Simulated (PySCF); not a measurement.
Calculation: TPSSh-D3(BJ)/def2-TZVP // CAM-B3LYP-D3(BJ)/def2-TZVP in PySCF.

```python
import json, numpy as np
from pyscf import gto, dft
from fastk import lowrank_exchange
atoms = """
B      1.251013     0.115900    -0.255548
N      0.020320     0.001904    -0.346698
C     -1.268432    -0.117522    -0.442145
N     -2.410844    -0.223416    -0.526780
H      2.407938     0.223130    -0.169853
"""
def scf(charge, spin, dm0=None):
    mol = gto.M(atom=atoms, basis='def2-tzvp', ecp={}, charge=charge, spin=spin, verbose=4, max_memory=3780)
    mf = dft.KS(mol, xc='tpssh').density_fit(auxbasis="def2-universal-jkfit")
    mf.disp = 'd3bj'
    mf.grids.level = 3
    mf.conv_tol = 1e-8
    mf.max_cycle = 60
    mf.kernel(dm0)
    if not mf.converged:
        mf = mf.newton().run(mf.mo_coeff, mf.mo_occ).undo_soscf()
    return mf
mf = scf(0, 0)
lowrank_exchange(mf)  # same exchange matrices as the stock routine, built faster for response steps
e, occ = np.ravel(mf.mo_energy), np.ravel(mf.mo_occ)
ev = 27.211386245988
occupied, empty = np.sort(e[occ > 0]) * ev, np.sort(e[occ == 0]) * ev
print("highest occupied levels (eV):", np.round(occupied[-6:], 3))
print("lowest empty levels (eV):", np.round(empty[:6], 3))
res = dict(converged=bool(mf.converged), energy=mf.e_tot, dispersion=float(mf.get_dispersion()) if mf.do_disp() else 0.0, nlc=bool(mf.do_nlc()), nao=mf.mol.nao, cycles=mf.cycles,
           occupied=occupied[-8:].tolist(), empty=empty[:8].tolist(), dipole=mf.dip_moment().tolist(), s2=float(mf.spin_square()[0]),
           mulliken=mf.mulliken_pop(verbose=3)[1].tolist(), meta_lowdin=mf.mulliken_meta(verbose=3)[1].tolist())
mf.grids = dft.gen_grid.Grids(mf.mol).set(level=2).build()  # coarser grid for the response steps
for singlet, n in ((True, 6), (False, 3)):
    td = mf.TDA(); td.singlet = singlet; td.nstates = n; td.conv_tol = 1e-4; td.kernel(); td.analyze(verbose=3)
    res["singlets" if singlet else "triplets"] = dict(e=(td.e * ev).tolist(), converged=np.ravel(td.converged).tolist(), f=td.oscillator_strength().tolist() if singlet else None)
dm = mf.make_rdm1()
res["vertical"] = []
for charge, spin in [(1, 1)]:
    ion = scf(charge, spin, np.array([dm / 2, dm / 2]) if dm.ndim == 2 else dm.sum(0))
    res["vertical"].append(dict(charge=charge, spin=spin, energy=ion.e_tot, converged=bool(ion.converged), s2=float(ion.spin_square()[0]), homo=float(np.ravel(ion.mo_energy)[np.ravel(ion.mo_occ) > 0].max() * ev)))
json.dump(res, open("result.json", "w"))
```

Output (fastk is a local helper that only speeds up exchange builds; the second block of atomic charges is the meta-Löwdin one):

```
nuclear repulsion = 78.6934661293981
number of shells = 48
number of NR pGTOs = 192
number of NR cGTOs = 130
basis = def2-tzvp
ecp = {}

******** <class 'pyscf.df.df_jk.DFRKS'> ********
method = DFRKS
initial guess = minao
damping factor = 0
level_shift factor = 0
DIIS = <class 'pyscf.scf.diis.CDIIS'>
diis_start_cycle = 1
diis_space = 8
diis_damp = 0
SCF conv_tol = 1e-08
SCF conv_tol_grad = None
SCF max_cycles = 60
direct_scf = False
XC library pyscf.dft.libxc version 7.1.2
    S. Lehtola, C. Steigemann, M. J. T. Oliveira, and M. A. L. Marques,  SoftwareX 7, 1–5 (2018)
XC functionals = tpssh
    V. N. Staroverov, G. E. Scuseria, J. Tao, and J. P. Perdew,  J. Chem. Phys. 119, 12129 (2003)
radial grids:
    Treutler-Ahlrichs [JCP 102, 346 (1995); DOI:10.1063/1.469408] (M4) radial grids

becke partition: Becke, JCP 88, 2547 (1988); DOI:10.1063/1.454033
grids dens level: 3
symmetrized grids: False
small_rho_cutoff = 0
Initial guess from minao.
tot grids = 65776
******** <class 'pyscf.df.df.DF'> ********
auxbasis = def2-universal-jkfit
Calc dispersion correction with DFTD3.
Parameters: xc=tpssh, version=d3bj, atm=False
init E= -173.631195114632
  HOMO = -0.340377565210489  LUMO = -0.0859556522338237  gap/eV = 6.92317
cycle= 1 E= -173.046087325302  delta_E= 0.585  |g|= 0.55  |ddm|= 2.18
  HOMO = -0.204822764866574  LUMO = -0.0509867773871866  gap/eV = 4.18609
cycle= 2 E= -172.662722899398  delta_E= 0.383  |g|=  1.3  |ddm|= 1.84
  HOMO = -0.287605665571104  LUMO = -0.0494063068778222  gap/eV = 6.48173
cycle= 3 E= -173.107198952035  delta_E= -0.444  |g|= 0.186  |ddm|= 1.54
  HOMO = -0.293841940701508  LUMO = -0.0629683410462191  gap/eV = 6.28239
cycle= 4 E= -173.115288372721  delta_E= -0.00809  |g|= 0.0825  |ddm|= 0.167
  HOMO = -0.293942572433399  LUMO = -0.0626444568753293  gap/eV = 6.29394
cycle= 5 E= -173.116327920584  delta_E= -0.00104  |g|= 0.0405  |ddm|= 0.0637
  HOMO = -0.295154092280858  LUMO = -0.0613950835042559  gap/eV = 6.36091
cycle= 6 E= -173.116719248871  delta_E= -0.000391  |g|= 0.00797  |ddm|= 0.0258
  HOMO = -0.294102156287335  LUMO = -0.0608526530254494  gap/eV = 6.34704
cycle= 7 E= -173.116734493387  delta_E= -1.52e-05  |g|= 0.000772  |ddm|= 0.00781
  HOMO = -0.294214757527532  LUMO = -0.0608706827584752  gap/eV = 6.34962
cycle= 8 E= -173.116734640752  delta_E= -1.47e-07  |g|= 0.000103  |ddm|= 0.000827
  HOMO = -0.294211225237683  LUMO = -0.0608726059342197  gap/eV = 6.34947
cycle= 9 E= -173.116734643156  delta_E= -2.4e-09  |g|= 1.33e-05  |ddm|= 0.000162
  HOMO = -0.294211417615855  LUMO = -0.060870439628712  gap/eV = 6.34953
Extra cycle  E= -173.116734642945  delta_E= 2.11e-10  |g|= 3.34e-05  |ddm|= 2.97e-05
converged SCF energy = -173.116734642945
highest occupied levels (eV): [-13.138 -11.307 -11.307  -9.614  -8.006  -8.006]
lowest empty levels (eV): [-1.656 -1.656  0.375  1.323  1.916  1.916]
Calc dispersion correction with DFTD3.
Parameters: xc=tpssh, version=d3bj, atm=False
Dipole moment(X, Y, Z, Debye):  4.80995,  0.44569,  0.35628
 ** Mulliken atomic charges  **
charge of    0B =     -0.17476
charge of    1N =      0.13253
charge of    2C =     -0.08375
charge of    3N =     -0.00219
charge of    4H =      0.12817
 ** Mulliken atomic charges  **
charge of    0B =      0.16460
charge of    1N =     -0.18374
charge of    2C =      0.20045
charge of    3N =     -0.25196
charge of    4H =      0.07065
tot grids = 49776

******** <class 'pyscf.tdscf.rks.TDA'> for <class 'pyscf.df.df_jk.DFRKS'> ********
nstates = 6 singlet
deg_eia_thresh = 1.000e-03
wfnsym = None
conv_tol = 0.0001
eigh lindep = 1e-12
eigh level_shift = 0
eigh max_cycle = 100

Excitation energies (eV)
[5.61724292 5.61829528 5.61830149 7.65007644 7.65007742 7.86385308]

** Singlet excitation energies and oscillator strengths **
Excited State   1:      5.61724 eV    220.72 nm  f=0.0000
Excited State   2:      5.61830 eV    220.68 nm  f=0.0000
Excited State   3:      5.61830 eV    220.68 nm  f=0.0000
Excited State   4:      7.65008 eV    162.07 nm  f=0.0100
Excited State   5:      7.65008 eV    162.07 nm  f=0.0100
Excited State   6:      7.86385 eV    157.66 nm  f=0.0081

******** <class 'pyscf.tdscf.rks.TDA'> for <class 'pyscf.df.df_jk.DFRKS'> ********
nstates = 3 triplet
deg_eia_thresh = 1.000e-03
wfnsym = None
conv_tol = 0.0001
eigh lindep = 1e-12
eigh level_shift = 0
eigh max_cycle = 100

Excitation energies (eV)
[4.63244081 4.98308369 4.98309144]

** Triplet excitation energies and oscillator strengths **
Excited State   1:      4.63244 eV    267.64 nm  f=0.0000
Excited State   2:      4.98308 eV    248.81 nm  f=0.0000
Excited State   3:      4.98309 eV    248.81 nm  f=0.0000

nuclear repulsion = 78.6934661293981
number of shells = 48
number of NR pGTOs = 192
number of NR cGTOs = 130
basis = def2-tzvp
ecp = {}

******** <class 'pyscf.df.df_jk.DFUKS'> ********
method = DFUKS
initial guess = minao
damping factor = 0
level_shift factor = 0
DIIS = <class 'pyscf.scf.diis.CDIIS'>
diis_start_cycle = 1
diis_space = 8
diis_damp = 0
SCF conv_tol = 1e-08
SCF conv_tol_grad = None
SCF max_cycles = 60
direct_scf = False
number electrons alpha = 13  beta = 12
XC library pyscf.dft.libxc version 7.1.2
    S. Lehtola, C. Steigemann, M. J. T. Oliveira, and M. A. L. Marques,  SoftwareX 7, 1–5 (2018)
XC functionals = tpssh
    V. N. Staroverov, G. E. Scuseria, J. Tao, and J. P. Perdew,  J. Chem. Phys. 119, 12129 (2003)
radial grids:
    Treutler-Ahlrichs [JCP 102, 346 (1995); DOI:10.1063/1.469408] (M4) radial grids

becke partition: Becke, JCP 88, 2547 (1988); DOI:10.1063/1.454033
grids dens level: 3
symmetrized grids: False
small_rho_cutoff = 0
tot grids = 65776
******** <class 'pyscf.df.df.DF'> ********
auxbasis = def2-universal-jkfit
Calc dispersion correction with DFTD3.
Parameters: xc=tpssh, version=d3bj, atm=False
init E= -173.116734642945
  alpha nocc = 13  HOMO = -0.2942094333123  LUMO = -0.0608726985781502

WARN: beta  nocc = 12  HOMO -0.294209479577483 >= LUMO -0.294209433312299

WARN: HOMO -0.2942094333123 >= LUMO -0.294209433312299

cycle= 1 E= -172.667218732534  delta_E= 0.45  |g|= 0.256  |ddm|= 0.417
  alpha nocc = 13  HOMO = -0.663335253049734  LUMO = -0.35159215182681
  beta  nocc = 12  HOMO = -0.655089163134315  LUMO = -0.607424754713243
  HOMO = -0.655089163134  LUMO = -0.607424754713  gap/eV = 1.29701
cycle= 2 E= -172.648889896756  delta_E= 0.0183  |g|= 0.35  |ddm|= 0.59
  alpha nocc = 13  HOMO = -0.59804474032255  LUMO = -0.324444852992914
  beta  nocc = 12  HOMO = -0.589395318415731  LUMO = -0.538885153210456
  HOMO = -0.589395318416  LUMO = -0.53888515321  gap/eV = 1.37445
cycle= 3 E= -172.699849844736  delta_E= -0.051  |g|= 0.15  |ddm|= 0.294
  alpha nocc = 13  HOMO = -0.587216876548956  LUMO = -0.311289408794766
  beta  nocc = 12  HOMO = -0.578232745680184  LUMO = -0.525586176741974
  HOMO = -0.57823274568  LUMO = -0.525586176742  gap/eV = 1.43259
cycle= 4 E= -172.709866132363  delta_E= -0.01  |g|= 0.0614  |ddm|= 0.104
  alpha nocc = 13  HOMO = -0.583477137417203  LUMO = -0.305535718100229
  beta  nocc = 12  HOMO = -0.574058434088039  LUMO = -0.5194069610081
  HOMO = -0.574058434088  LUMO = -0.519406961008  gap/eV = 1.48714
cycle= 5 E= -172.711461451051  delta_E= -0.0016  |g|= 0.0164  |ddm|= 0.0377
  alpha nocc = 13  HOMO = -0.582480810150516  LUMO = -0.30580975990661
  beta  nocc = 12  HOMO = -0.572721149886481  LUMO = -0.517138878895656
  HOMO = -0.572721149886  LUMO = -0.517138878896  gap/eV = 1.51247
cycle= 6 E= -172.711601368526  delta_E= -0.00014  |g|= 0.00524  |ddm|= 0.0129
  alpha nocc = 13  HOMO = -0.582696637854394  LUMO = -0.306165101640846
  beta  nocc = 12  HOMO = -0.572684523767959  LUMO = -0.516899836947672
  HOMO = -0.572684523768  LUMO = -0.516899836948  gap/eV = 1.51798
cycle= 7 E= -172.711613167274  delta_E= -1.18e-05  |g|= 0.00379  |ddm|= 0.00521
  alpha nocc = 13  HOMO = -0.583109221622964  LUMO = -0.306224125234104
  beta  nocc = 12  HOMO = -0.572801509594793  LUMO = -0.516918273943316
  HOMO = -0.572801509595  LUMO = -0.516918273943  gap/eV = 1.52066
cycle= 8 E= -172.711624440985  delta_E= -1.13e-05  |g|= 0.000637  |ddm|= 0.00376
  alpha nocc = 13  HOMO = -0.583151916636613  LUMO = -0.306251170984148
  beta  nocc = 12  HOMO = -0.572656622953055  LUMO = -0.516835036951576
  HOMO = -0.572656622953  LUMO = -0.516835036952  gap/eV = 1.51898
cycle= 9 E= -172.711625347807  delta_E= -9.07e-07  |g|= 0.000191  |ddm|= 0.00146
  alpha nocc = 13  HOMO = -0.583187122468924  LUMO = -0.306249703005118
  beta  nocc = 12  HOMO = -0.572615497157512  LUMO = -0.516830389662401
  HOMO = -0.572615497158  LUMO = -0.516830389662  gap/eV = 1.51799
cycle= 10 E= -172.711625445868  delta_E= -9.81e-08  |g|= 5.57e-05  |ddm|= 0.000522
  alpha nocc = 13  HOMO = -0.583198549334496  LUMO = -0.306253953948097
  beta  nocc = 12  HOMO = -0.572607791070901  LUMO = -0.5168314820377
  HOMO = -0.572607791071  LUMO = -0.516831482038  gap/eV = 1.51775
cycle= 11 E= -172.711625451859  delta_E= -5.99e-09  |g|= 1.25e-05  |ddm|= 0.000136
  alpha nocc = 13  HOMO = -0.583196742699025  LUMO = -0.306253551780936
  beta  nocc = 12  HOMO = -0.572604439289242  LUMO = -0.516828272301668
  HOMO = -0.572604439289  LUMO = -0.516828272302  gap/eV = 1.51775
Extra cycle  E= -172.711625451967  delta_E= -1.07e-10  |g|= 1.01e-05  |ddm|= 2.07e-05
converged SCF energy = -172.711625451967  <S^2> = 0.75916735  2S+1 = 2.0091464
```

Cost: around 2.4 core-minutes (rough).
